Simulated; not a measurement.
Ac II, configuration [Rn] 7s2 (the NIST ground configuration).

Method: scalar-relativistic Kohn-Sham, Slater X-alpha with alpha = 0.713, spin-polarised, spherical densities, finite nucleus; Fermi nuclear charge, rms radius 5.6697 fm; computed with a radial shooting solver on a logarithmic mesh with Libxc functionals.

Energy parts (eV):
| part | energy |
|---|---|
| total | -699291.51 |
| kinetic | 810840.26 |
| electron-nucleus | -1759678.65 |
| Hartree | 261844.10 |
| exchange | -12297.21 |

Orbitals (lengths in bohr, moments of r in powers of bohr; r(90%) holds 90 % of the orbital's charge):
| orbital | occ. | eigenvalue (eV) | <r^4> | <r^2> | <1/r> | r(90%) |
|---|---|---|---|---|---|---|
| 1s | 2 | -106983.0 | 2.336e-07 | 0.0002875 | 115.6 | 0.0265 |
| 2s | 2 | -19769.11 | 0.00003249 | 0.004312 | 27.24 | 0.0939 |
| 2p | 6 | -16622.44 | 0.00002861 | 0.003789 | 23.16 | 0.0909 |
| 3s | 2 | -4937.558 | 0.001150 | 0.02762 | 10.07 | 0.228 |
| 3p | 6 | -4055.633 | 0.001338 | 0.02924 | 8.911 | 0.237 |
| 3d | 10 | -3247.450 | 0.001029 | 0.02428 | 8.302 | 0.223 |
| 4s | 2 | -1232.116 | 0.02373 | 0.1287 | 4.383 | 0.483 |
| 4p | 6 | -943.2759 | 0.03249 | 0.1491 | 3.887 | 0.524 |
| 4d | 10 | -638.3080 | 0.04143 | 0.1636 | 3.510 | 0.559 |
| 4f | 14 | -309.8995 | 0.05138 | 0.1681 | 3.160 | 0.589 |
| 5s | 2 | -270.0367 | 0.4546 | 0.5682 | 1.949 | 1.01 |
| 5p | 6 | -182.4353 | 0.7537 | 0.7242 | 1.685 | 1.15 |
| 5d | 10 | -87.2389 | 1.670 | 1.045 | 1.376 | 1.40 |
| 6s | 2 | -47.2972 | 11.44 | 2.824 | 0.8243 | 2.26 |
| 6p | 6 | -26.5474 | 27.33 | 4.284 | 0.6601 | 2.81 |
| 7s | 2 | -8.8057 | 433.5 | 17.29 | 0.3192 | 5.63 |

The highest occupied level is 7s at -8.806 eV. The density falls to 0.001 e/bohr^3 at r = 5.14 bohr. The electron density at the nucleus is 5.291e+06 e/bohr^3 (large components only). For comparison, the ionisation energy in NIST's Atomic Spectra Database is 11.75 eV (semi-empirical). In exact Kohn-Sham theory the highest level is minus the ionisation energy, but local and semilocal functionals leave it too shallow, through self-interaction and a potential that decays too fast; potentials with the right tail come closer. Summed over all electrons, <r^2> = 87.50 bohr^2, which gives a Langevin (diamagnetic) susceptibility term of -69.3 x 10^-6 cm^3/mol.

Beside tabulated values, note that scalar-relativistic runs lack spin-orbit coupling.

Cost: the calculation behind this needed 0.29 s of wall time on one thread (processor not recorded).
